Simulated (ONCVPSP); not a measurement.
Pseudopotential generation for cadmium (Cd): ONCV, PBE, scalar-relativistic.

The input file (ONCVPSP 4.0.1):

```
# ATOM AND REFERENCE CONFIGURATION
# atsym  z   nc   nv     iexc    psfile
  Cd 48.00    8    1        4      upf
#
#   n    l    f
    1    0    2.00
    2    0    2.00
    2    1    6.00
    3    0    2.00
    3    1    6.00
    3    2   10.00
    4    0    2.00
    4    1    6.00
    4    2   10.00
#
# PSEUDOPOTENTIAL AND OPTIMIZATION
# lmax
    2
#
#   l,   rc,      ep,       ncon, nbas, qcut
    0    1.25    0.03    4    8    5.90
    1    1.35    0.37    4    7    4.90
    2    1.65    0.00    4    9   11.20
#
# LOCAL POTENTIAL
# lloc, lpopt,  rc(5),   dvloc0
    4    5    0.80    4.00
#
# VANDERBILT-KLEINMAN-BYLANDER PROJECTORs
# l, nproj, debl
    0    2    1.50
    1    2    2.80
    2    1    1.20
#
# MODEL CORE CHARGE
# icmod, fcfact, rcfact
    0    0.00    0.00
#
# LOG DERIVATIVE ANALYSIS
# epsh1, epsh2, depsh
   -3.00    5.00    0.02
#
# OUTPUT GRID
# rlmax, drl
    6.00    0.01
#
# TEST CONFIGURATIONS
# ncnf
    4
# nvcnf
#   n    l    f
    2
    4    2   10.00
    5    0    2.00
#
    2
    4    2   10.00
    5    0    1.00
#
    1
    4    2    9.00
#
    2
    4    2   10.00
    5    1    1.00
#
```

Command:

```bash
oncvpsp.x < Cd.dat > Cd.out
```

Output (shortened: citation, most of the input echo, consistency checks and plot data are left out):

```
ONCVPSP  (Optimized Norm-Conservinng Vanderbilt PSeudopotential)
scalar-relativistic version 4.0.1

#   n    l    f        energy (Ha)
    1    0    2.00    -9.7550171E+02
    2    0    2.00    -1.4540966E+02
    2    1    6.00    -1.3054335E+02
    3    0    2.00    -2.7663695E+01
    3    1    6.00    -2.2787069E+01
    3    2   10.00    -1.5156058E+01
    4    0    2.00    -4.5872515E+00
    4    1    6.00    -3.1567558E+00
    4    2   10.00    -1.1187810E+00

Reference configufation results
  iterations    20
  all-electron total energy (Ha)   -5.59368366D+03

Begin loop to  construct optimized pseudo wave functions
and semi-local pseudopoentials for all angular momenta

   Wellstate for l =  0  n =  6
     eigenvalue =   0.0300
     asymptotic potential =   0.5300
     half-point radius =  4.1198

   Wellstate for l =  0  n =  7
     eigenvalue =   1.5300
     asymptotic potential =   2.0300
     half-point radius =  3.6618

Calculating optimized projector #   1

 for l=   0

    Fraction of norm inside rc  0.025986
    Optimizing pswf for qcut=   5.90 a_B^-1,  ecut=  17.39 Ha

optimize: ERROR ps0norm > uunorm, code will stop
```

The run stopped because the continuity conditions at rc already need more norm inside rc than the all-electron wave has, so norm conservation cannot be met.

The run took about 0.37 s on one core of a shared server CPU.
